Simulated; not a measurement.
C4H12AlN⁺, that is AlMe2(NMe2) with one electron fewer. Total charge 1; doublet. Geometry PBE-D4/def2-SVP; atoms count from 1.

```xyz
18

Al   -0.1465    0.7394    0.6953
C    -1.7305    0.3960    1.7669
H    -1.8791   -0.6771    2.0021
H    -2.6353    0.7521    1.2264
H    -1.6718    0.9616    2.7195
C     1.2374    2.0983    0.5815
H     0.8819    3.0392    1.0499
H     1.5534    2.3189   -0.4579
H     2.1376    1.7680    1.1456
N     0.1327   -0.6709   -0.6322
C    -0.9478   -1.1800   -1.4357
C     1.4292   -1.2549   -0.8568
H    -0.6767   -1.1848   -2.5167
H    -1.8804   -0.6051   -1.2808
H    -1.1491   -2.2475   -1.1702
H     2.1757   -0.8896   -0.1264
H     1.3789   -2.3679   -0.8278
H     1.7906   -0.9957   -1.8828
```

Estimate the Mulliken populations from the PBE0/def2-TZVP orbitals of the program.


| atom | charge (e) | spin (α − β) |
| --- | --- | --- |
| Al1 | 0.52 | -0.01 |
| C2 | -0.56 | 0.02 |
| H3 | 0.17 | 0.00 |
| H4 | 0.18 | 0.00 |
| H5 | 0.19 | 0.00 |
| C6 | -0.56 | 0.02 |
| H7 | 0.19 | 0.00 |
| H8 | 0.17 | 0.00 |
| H9 | 0.18 | 0.00 |
| N10 | 0.00 | 0.84 |
| C11 | -0.33 | -0.05 |
| C12 | -0.33 | -0.05 |
| H13 | 0.20 | 0.05 |
| H14 | 0.18 | 0.00 |
| H15 | 0.21 | 0.07 |
| H16 | 0.18 | 0.00 |
| H17 | 0.20 | 0.05 |
| H18 | 0.21 | 0.07 |
Mulliken values depend strongly on the basis.

Where does the spin sit?

Summed by element: Al -0.01, C -0.07, H 0.24, N 0.84, of 1 unpaired in all. Largest on single atoms: N10 0.84, H18 0.07, H15 0.07.

And the Mayer bond orders between heavy atoms (over 0.3)?

Al1–C2 1.09 (1.94 Å); Al1–C6 1.09 (1.94 Å); Al1–N10 0.74 (1.96 Å); N10–C11 0.99 (1.44 Å); N10–C12 0.99 (1.44 Å).
